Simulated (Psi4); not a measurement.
C, charge +1, doublet.

The Psi4 input:
```
memory 2 GB

molecule mol {
1 2
C     0.000000    0.000000    0.000000
}

set {
  basis 6-31g
  reference uks
}

energy('pbe0-dh')
print_variables()
```

Q: What does this run give for the SCF-reference <S^2>, total energy, number of basis functions?

A: 
```json
{
  "SCF-reference <S^2>": "0.750",
  "total_energy": "-37.3721 Eh",
  "number_of_basis_functions": "9"
}
```

These values belong to the state on which the SCF converged, which isn't shown to be the lowest.
